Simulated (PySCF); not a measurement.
Compound: (Cl2In-mu-NHMe)2, C2H8Cl4In2N2.
Cartesian coordinates in Å at the PBE0-D3(BJ)/def2-SVP level; atoms count from 1:
```
atom  x, y, z in Å
In1   -1.2878    0.3873   -0.9888
Cl2   -1.7741    2.2673   -2.3012
Cl3   -2.5972   -1.5295   -0.6915
N4     0.7883   -0.2293   -1.3528
C5     1.0411   -1.6376   -1.6819
In6    1.4652    0.4944    0.6103
Cl7    2.7657    2.4154    0.2885
Cl8    2.0088   -1.3302    1.9773
N9    -0.6165    1.0882    0.9820
C10   -1.2859    0.5338    2.1650
H11    1.1872    0.3726   -2.0765
H12    0.5782   -1.9186   -2.6411
H13    2.1202   -1.8498   -1.7431
H14    0.6159   -2.2858   -0.9030
H15   -0.6734    2.1088    0.9971
H16   -1.2318   -0.5634    2.1452
H17   -0.8100    0.8775    3.0969
H18   -2.3504    0.8158    2.1951
```

The closed-shell ground state was solved at several levels (PySCF, density fitting, gas phase). Atoms past krypton carry effective core potentials; spin–orbit coupling is left out.

```tsv
level	basis functions	HOMO (eV)	LUMO (eV)	gap (eV)	dipole (D)
PBE0/pcSseg-1 (def2-TZVP on In)	304	-8.55	-2.20	6.35	0.55
PBE0/def2-SVPD	316	-8.56	-2.27	6.29	0.48
```

(1) Estimate the row for B3LYP/pcSseg-1 (def2-TZVP on In), a basis of 304 functions; the other rows only guide the guess.

(2) Over all these levels, which gives the widest orbital gap and which the narrowest?

(3) How far do the dipole and the HOMO energy spread over the levels?

Answers

(1) HOMO -8.27 eV, LUMO -2.46 eV, gap 5.81 eV, dipole 0.53 D.

(2) PBE0/pcSseg-1 (def2-TZVP on In) (global hybrid, 25 % exact exchange) has the widest, 6.35 eV, and B3LYP/pcSseg-1 (def2-TZVP on In) (global hybrid, 20 % exact exchange) the narrowest, 5.81 eV. The two share the basis. From the narrowest to the widest the HOMO moves by -0.28 eV and the LUMO by +0.26 eV.

(3) The dipole runs from 0.48 to 0.55 D (mean 0.52 D) and the HOMO from -8.56 to -8.27 eV.

One conformer stands for the species.

Wall time of the runs with 18 atoms in the input: B3LYP/pcSseg-1 In:def2-TZVP NMR shielding, 1.8 min; PBE0/pcSseg-1 In:def2-TZVP NMR shielding, 2 min; TDDFT PBE0/def2-SVPD, 2.9 min. They ran on one thread of Arm Neoverse V2. This isn't a like-for-like benchmark. The hosts were shared with other jobs.
